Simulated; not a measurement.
The numbers below are computed, except where a source is named.
Ionisation ladder of francium, from Fr52+ to Fr62+. Each ion is in the ground configuration listed by NIST, and IE = E(next ion) - E(this ion). Code: a radial shooting solver on a logarithmic mesh with Libxc functionals. Model: Dirac Kohn-Sham, PBE, spin-unpolarised, spherical densities, finite nucleus; open shells fill j = l - 1/2 first; Fermi nuclear charge, rms radius 5.6951 fm.

species,configuration,E (hartree),"IE, Delta-SCF (eV)",-e(HOMO) (eV),HOMO,<r> HOMO (bohr),"IE, NIST (eV)",kind,error (eV)
Fr52+,[Ar] 3d10 4s2 4p5,-22292.1344,3123.2,3088.8,4p3/2,0.334,3115,theory,+8.2
Fr53+,[Ar] 3d10 4s2 4p4,-22177.3588,3192.2,3157.7,4p3/2,0.332,3190,theory,+2.2
Fr54+,[Ar] 3d10 4s2 4p3,-22060.0470,3261.4,3226.8,4p3/2,0.331,3257,theory,+4.4
Fr55+,[Ar] 3d10 4s2 4p2,-21940.1936,3570.1,3532.7,4p1/2,0.307,3556,theory,+14.1
Fr56+,[Ar] 3d10 4s2 4p1,-21808.9966,3644.9,3607.4,4p1/2,0.305,3635,theory,+9.9
Fr57+,[Ar] 3d10 4s2,-21675.0491,3847.9,3811.1,4s1/2,0.309,3828,theory,+19.9
Fr58+,[Ar] 3d10 4s1,-21533.6418,3922.1,3884.8,4s1/2,0.308,3907,semi-emp.,+15.1
Fr59+,[Ar] 3d10,-21389.5088,6367.7,6288.6,3d5/2,0.145,6365,theory,+2.7
Fr60+,[Ar] 3d9,-21155.5004,6526.8,6447.0,3d5/2,0.144,6516,theory,+10.8
Fr61+,[Ar] 3d8,-20915.6433,6687.4,6606.9,3d5/2,0.143,6678,theory,+9.4
Fr62+,[Ar] 3d7,-20669.8848,6849.4,6768.2,3d5/2,0.142,6849,theory,+0.4

Reference values: NIST Atomic Spectra Database (exp. = measured, semi-emp. = semi-empirical, theory = theoretical value adopted there). The ionisation energy per charge of the ion left behind rises most, in proportion, at Fr59+ ([Ar] 3d10), from 66.476 to 106.13 eV. Spin polarisation and multiplet splitting are left out, so open shells lie too high by an amount that depends on their filling.

Beside tabulated values, note that spin-unpolarised runs miss the spin-polarisation part of the exchange energy of open shells.

Timing: 12 timed runs behind this needed 0.09 to 5 s of wall time each (median 0.11 s), on one thread (processor not recorded).
